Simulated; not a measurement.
PBE against PBE0 for [Al(OH)4]− (SMILES [OH][Al-]([OH])([OH])[OH]), multiplicity 1. Each level is taken at its own relaxed geometries (where no basis is named, def2-TZVPD; DFT functionals carry a dispersion term only where D3 is named).

The structure compared is the lowest at PBE0 among those that both levels reach and that pass the checks made (modes over 15 cm⁻¹, clear bonding, no singlet with degenerate open orbitals and, where defined, T1 under 0.022 for singlets or 0.03 for open shells and <S²> within 0.1 of the pure value). Its geometry at PBE0:

```xyz
9

Al     0.0000     0.0000     0.0000
O      1.5543    -0.0862    -0.8462
H      1.7485    -0.9745    -1.1446
O      0.0403    -0.0984     1.7686
H      0.0306     0.7686     2.1737
O     -0.6699     1.5955    -0.3803
H     -0.2902     1.9599    -1.1797
O     -0.9245    -1.4110    -0.5419
H     -1.4893    -1.7539     0.1504
```
Charge -1, spin multiplicity 1.

```json
[
 {"quantity": "planar C2v saddle (all atoms in one plane, Al roughly square-planar; out-of-plane mode on H/O atoms) above the tetrahedral S4 minimum (kcal/mol)", "PBE": "29.8", "PBE0": "32.5", "PBE − PBE0": "-2.7"},
 {"quantity": "[OH][Al-]([OH])([OH])[OH] (C1) above [OH][Al-]([OH])([OH])[OH] (S4) [another conformation, H–O–Al–O torsions 6/22/40/43/73/78° against 22/96°] (kcal/mol)", "PBE": "1.1", "PBE0": "1.2", "PBE − PBE0": "-0.1"},
 {"quantity": "mean O–Al bond (Å)", "PBE": "1.791", "PBE0": "1.772", "PBE − PBE0": "+0.019"},
 {"quantity": "mean O–H bond (Å)", "PBE": "0.969", "PBE0": "0.957", "PBE − PBE0": "+0.012"},
 {"quantity": "highest mode (cm⁻¹)", "PBE": "3767", "PBE0": "3933", "PBE − PBE0": "-166"},
 {"quantity": "harmonic zero-point energy (kcal/mol)", "PBE": "32.48", "PBE0": "33.78", "PBE − PBE0": "-1.30"}
]
```

Energy differences are electronic, without zero-point terms. The ab initio and DFT runs are restricted. Only some starts were tried; other isomers or loose complexes may lie lower. Modes are matched by rank, not by symmetry. 

PBE0 is itself an approximate functional, so these are differences between two approximations. Differences are taken before rounding.
Bonds are judged by distance (1.2 times the sum of covalent radii, 1.32 for bridging hydrogen, 1.5 where pieces are held stiffly; atoms across a flat four-ring of two O, N, S or halogen bridges, and doubly bridged s-block atoms, are not joined).
